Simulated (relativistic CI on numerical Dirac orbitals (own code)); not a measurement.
## Line list: Electric-dipole lines, Ts¹⁰⁵⁺

Method of calculation: Dirac-Coulomb-Breit CI, orbitals from a KLI potential per configuration, model QED (radiative potential, 1s self-energy scaled to tabulated hydrogen-like ionisation energies up to Z = 110 and extrapolated), unscaled Slater integrals (own radial code, finite nucleus).

CI space (outside the closed core [Ne]): 3s², 3s3p, 3p², 3s3d, 3d², 3p3d, 3p4s, 3s4s, 3d4s, 3s4p, 3s4d, 3s4f, 3s5s, 3s5p, 4s², 3s5d, 3s5f, 3s5g, 3s6s, 3s6p, 3s6d. Levels of other configurations are missing.

```tsv
λ vac (nm)	Lower	Upper	A (s⁻¹)	log gf	S velocity/length
0.14255	3s3p ³P°2 [5]	3s4d ³D3 [46]	8.72e+14	0.27	0.99
0.14358	3s3p ¹P°1 [6]	3s4d ¹D2 [47]	7.80e+14	0.08	0.99
0.14684	3p² ¹D2 [7]	3s4f ³F°3 [49]	4.53e+14	0.01	0.99
0.14782	3s3d ³D1 [9]	3s4f ³F°2 [48]	1.63e+15	0.43	0.99
0.14839	3s3d ³D2 [10]	3s4f ³F°3 [49]	1.37e+15	0.50	0.99
0.15818	3s3d ³D3 [13]	3s4f ³F°4 [50]	1.81e+15	0.79	0.99
0.15862	3s3d ¹D2 [14]	3s4f ¹F°3 [51]	1.72e+15	0.66	0.99
0.18965	3s3p ³P°2 [5]	3s4s ³S1 [36]	5.34e+14	-0.06	0.99
0.28513	3p3d ³F°2 [11]	3d² ³F2 [23]	2.04e+14	0.10	1.01
0.28565	3s3p ³P°1 [3]	3s3d ³D2 [10]	4.14e+14	0.40	1.01
0.28598	3s3p ³P°0 [2]	3s3d ³D1 [9]	1.57e+14	-0.24	1.02
0.28711	3p² ¹D2 [7]	3p3d ³D°2 [19]	2.07e+14	0.11	1.01
0.28722	3p² ³P0 [4]	3p3d ³D°1 [12]	2.68e+14	0.00	1.04
0.28725	3p3d ³F°3 [16]	3d² ¹G4 [31]	1.94e+14	0.33	1.05
0.28794	3s3p ³P°2 [5]	3p² ³P2 [17]	2.57e+14	0.20	1.00
0.28851	3s3d ³D3 [13]	3p3d ³D°3 [27]	1.43e+14	0.10	0.99
0.28874	3s3p ³P°0 [2]	3p² ³P1 [8]	1.50e+14	-0.25	1.00
0.28941	3s² ¹S0 [1]	3s3p ¹P°1 [6]	3.43e+14	0.11	1.00
0.29021	3p3d ³D°1 [12]	3d² ³F2 [23]	1.96e+14	0.09	1.04
0.29191	3s3d ³D3 [13]	3p3d ³F°4 [25]	2.47e+14	0.45	1.00
0.29205	3s3d ³D2 [10]	3p3d ³F°3 [20]	4.20e+14	0.57	1.01
0.29239	3s3p ¹P°1 [6]	3p² ³P2 [17]	2.52e+14	0.21	1.00
0.29268	3s3d ¹D2 [14]	3p3d ¹D°2 [26]	1.98e+14	0.10	0.99
0.31912	3s4d ³D2 [45]	3s5f ³F°3 [69]	3.08e+14	0.52	1.00
0.33883	3s4d ¹D2 [47]	3s5f ¹F°3 [71]	3.11e+14	0.57	1.00
0.33886	3s4d ³D3 [46]	3s5f ³F°4 [70]	3.26e+14	0.70	1.00
0.34439	3s4f ³F°2 [48]	3s5g ³G3 [73]	5.12e+14	0.80	1.00
0.34479	3s4f ³F°3 [49]	3s5g ³G4 [72]	5.35e+14	0.93	1.00
0.35303	3s4f ³F°4 [50]	3s5g ³G5 [74]	5.39e+14	1.04	1.00
0.35385	3s4f ¹F°3 [51]	3s5g ¹G4 [75]	5.22e+14	0.95	1.00
```

Terms are leading LS components. Brackets give the number of a level in order of energy, since labels repeat. The list gives strong lines, with weight on those to low levels. Levels whose partners in the same complex of configurations lie outside the list can be far off, and so can their lines. Rates are taken at the computed energies, electric ones in the length gauge. A velocity-to-length ratio far from 1 marks an uncertain rate.

At this charge energies of transitions that change n are usually good to better than 1 %, and those within a shell (Δn = 0) to a few per cent.

LS names give the leading component of a level, which can be under half, so a name can repeat, a term be missing and a line seem to break the LS rules.

The calculation behind this took 3.3 s (wall time) on one thread (processor not recorded).
